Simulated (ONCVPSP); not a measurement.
# How hard is this lawrencium (Lr) ONCV potential?

Lr, optimised norm-conserving Vanderbilt (ONCV), made with ONCVPSP 4.0.1 (PBEsol, fully relativistic). Core [Xe] 4f14 5d10, reference 5f14 6s2 6p6 7s2 7p1. Waves: 6s+7s: rc 1.90 bohr, ncon 5, nbas 8, qcut 5.2 1/bohr, 2 projectors; 6p+7p: rc 2.15 bohr, ncon 4, nbas 8, qcut 7 1/bohr, 2 projectors; d scattering state at 0.37 Ha: rc 1.65 bohr, ncon 5, nbas 9, qcut 5.1 1/bohr, 1 projector; 5f: rc 1.20 bohr, ncon 4, nbas 9, qcut 17.3 1/bohr, 2 projectors, debl 2.2 Ha. Local part: polynomial inside 0.80 bohr (lpopt 3, dvloc0 0 Ha). Core correction: Teter function, fcfact 5.5, rcfact 1.7.

Open shells are filled in proportion to 2j + 1.

In the d channel the program set the typed energies aside and used 0.050 Ha (j = l + 1/2; the other j can differ).

For each optimised wave give the share of its norm inside rc, the residual kinetic energy above qcut (Ha) and the cutoffs (Ha) for errors of 10, 1, 0.1 and 0.01 mHa per electron.

```
               wave  norm inside rc  residual KE  10 mHa  1 mHa  0.1 mHa  0.01 mHa
                 6s           0.958      2.9e-03    11.1   29.0     45.3      51.7
                 7s           0.072      1.2e-03     9.0   13.9     39.4      53.4
           6p j=3/2           0.859      9.4e-08     9.0   14.5     18.0      20.5
           7p j=3/2           0.028      2.9e-08     3.4    9.7     15.3      18.7
           6p j=1/2           0.958      3.7e-08     7.9    9.9     11.9      18.2
           7p j=1/2           0.045      1.0e-07     5.5    7.8     11.3      18.6
d projector 1 j=5/2           0.256      4.6e-04     5.4    7.6     88.3     108.6
d projector 1 j=3/2           0.299      4.2e-04     6.1    8.5     26.2      69.3
           5f j=7/2           0.731      1.0e-08    79.2   95.5    109.4     121.4
f projector 2 j=7/2           0.102      2.5e-09    71.0   89.6    105.2     118.4
           5f j=5/2           0.757      9.3e-09    80.6   96.8    110.6     122.3
f projector 2 j=5/2           0.097      2.7e-09    72.0   90.7    106.1     119.3
```

The occupied waves need 97 Ha and 111 Ha for 1 and 0.1 mHa. Note: ghosts flagged at negative energy: s at -363.1 eV, p3/2 at -209.9 eV, d5/2 at -86.3 eV, p1/2 at -97.5 eV, d3/2 at -69.9 eV; no localised positive-energy state flagged. A true bound ghost makes a file unfit for plane-wave use. 1 of 4 tests not solved or not reliable.

The ONCVPSP run behind this took 10 s (wall time) on one thread (processor not recorded).
